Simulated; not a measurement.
Reactions of CH$_{3}$AlF$_{2}$O, SMILES `O[C](F)(F)[AlH2]`.

Gas-phase electronic energies from the program, PBE0-D4/def2-TZVP geometries. CBS: MP2 limit from def2 TZ/QZ plus the TZ coupled-cluster correction, frozen cores. This one scheme is used for every species. DFT in def2-TZVPP. For Ge outer-core shells are correlated without core-valence functions, which leaves a few kJ/mol of doubt a bond. Scalar relativity is left out up to krypton. One conformer a species, not always the lowest. Close contacts that the SMILES don't draw, and that count in the energies: H···Al 2.01 Å in `[AlH2][S][AlH][SiH3]`.

```csv
reaction,CCSD/CBS(def2) (kJ/mol),r2SCAN-D4 (kJ/mol)
`O[C](F)(F)[AlH2]` + NH₃ → `NC(O)(F)F` + `[AlH3]`,2,-2
`O[C](F)(F)[AlH2]` + `OC=S` → `[AlH2][O]C=S` + `OC(F)F`,-172,-166
`O[C](F)(F)[AlH2]` + `C=C=N` → `C=C=[N][AlH2]` + `OC(F)F`,-154,-156
`O[C](F)(F)[AlH2]` + `C[SiH](N)Cl` → `C[SiH](Cl)[NH][AlH2]` + `OC(F)F`,-138,-136
`O[C](F)(F)[AlH2]` + `[CH3][GeH]([F])[F]` → `[CH3][Ge]([F])([F])[AlH2]` + `OC(F)F`,-53,-53
`O[C](F)(F)[AlH2]` + `CC` → `CCC(O)(F)F` + `[AlH3]`,-17,-14
`O[C](F)(F)[AlH2]` + `OB1CC1` → `[AlH2][O]B1CC1` + `OC(F)F`,-179,-175
`O[C](F)(F)[AlH2]` + `[SiH3][AlH][SH]` → `[AlH2][S][AlH][SiH3]` + `OC(F)F`,-157,-166
```

(1) Give the CCSD(T)/CBS values in the same order. (Best estimate.)

Largest T1 diagnostic: 0.018, for `[AlH2][O]C=S`.

Answers

(1) Computed: 4, -170, -152, -138, -52, -16, -176, -161 kJ/mol.

Wall-clock times of runs on species here (4 to 12 atoms): PBE0-D4/def2-TZVPP single point (19 runs), 0.35 to 8.5 s each on 2 to 4 threads; PBE0-D4/def2-TZVP vibrational analysis (16 runs), 6 s to 4.4 min each on 2 to 4 threads, plus one NVIDIA H100 GPU for one of the runs. They ran on various AMD EPYC, Arm Neoverse and Intel Xeon processors (where recorded). Some hosts and some GPUs were shared, so the times are rough. The program was a development build.
